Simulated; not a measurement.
Reactions of `[F][GeH2][I]`.

Gas-phase electronic energies from the program, PBE0-D4/def2-TZVP geometries. CCSD(T)/CBS is the MP2 limit (def2-TZVPP, def2-QZVPP) plus CCSD(T) − MP2 in def2-TZVPP, frozen cores. This one scheme is used for every species. Functionals use def2-TZVPP. Open shells (•) are unrestricted, without spin–orbit coupling. Elements past krypton have def2 core potentials. For Br, Ge, I, Sn outer-core shells are correlated without core-valence functions, which leaves a few kJ/mol of doubt a bond. Scalar relativity is left out up to krypton. Each species was taken in one conformer, which may not be the lowest.

| reaction | PBE-D4 (kcal/mol) | ωB97M-V (kcal/mol) | HF/CBS(def2) (kcal/mol) | B2PLYP (kcal/mol) |
| --- | --- | --- | --- | --- |
| `[F][GeH2][I]` + `O[SiH3]` → `[F][GeH2][O][SiH3]` + HI | 9.1 | 6.6 | 4.3 | 6.1 |
| `[F][GeH2][I]` + `C[SiH2][SnH2][F]` → `C[SiH2][GeH2][F]` + `[F][SnH2][I]` | -2.7 | -2.9 | -4.2 | -3.0 |
| `[F][GeH2][I]` + `CCOC(F)F` → `[CH3][GeH2][I]` + `FCOC(F)F` | 19.3 | 19.9 | 21.9 | 21.0 |
| `[F][GeH2][I]` + `FC(F)F` → `[F][GeH2][C](F)(F)F` + HI | 29.7 | 30.1 | 35.9 | 31.5 |
| `[F][GeH2][I]` + `N[SiH](Cl)Br` → `N[SiH](Cl)[GeH2][F]` + `BrI` | 46.4 | 51.4 | 54.1 | 50.8 |
| `[F][GeH2][I]` + `[CH3]`• → `[F][GeH][I]`• + CH₄ | -31.3 | -27.9 | -17.1 | -27.0 |
| `[F][GeH2][I]` + `BCS` → `BC[S][GeH2][F]` + HI | 5.8 | 6.2 | 8.7 | 6.5 |
| `[F][GeH2][I]` + `OCF` → `O[CH](F)[GeH2][F]` + HI | 27.9 | 27.8 | 32.5 | 29.0 |
| `[F][GeH2][I]` + `[SiH3]O[SiH3]` → `[F][GeH2][O][SiH3]` + `[SiH3]I` | 10.9 | 11.6 | 13.2 | 12.0 |
| `[F][GeH2][I]` + `N[SiH](Cl)Br` → `[GeH3][I]` + `N[Si](F)(Cl)Br` | -19.7 | -22.1 | -21.7 | -20.9 |

(1) Give the CCSD(T)/CBS values in the same order. (An estimate is asked.)

Largest T1 diagnostic: 0.013, for `C[SiH2][SnH2][F]`.

## Answers

(1) The calculation gave: 6.5, -4.0, 20.1, 31.5, 50.6, -24.4, 5.9, 28.6, 10.9, -22.3 kcal/mol.

Wall times of runs on species here (2 to 12 atoms): PBE-D4/def2-TZVPP single point (26 runs), 0.3 to 3.6 s each; B97M-V/def2-TZVPP single point (22 runs), 0.9 to 11 s each; wB97M-V/def2-TZVPP single point (26 runs), 0.9 to 14 s each; MP2/def2-QZVPP single point (20 runs), 4.3 to 33 s each; PBE0-D4/def2-TZVP relaxation (26 runs), 0.85 to 87 s each; PBE0-D4/def2-TZVP vibrational analysis (22 runs), 1.7 s to 3.2 min each. They ran on 2 to 4 threads of various AMD EPYC, Arm Neoverse and Intel Xeon processors (where recorded). Some hosts were shared, and the program was a development build.
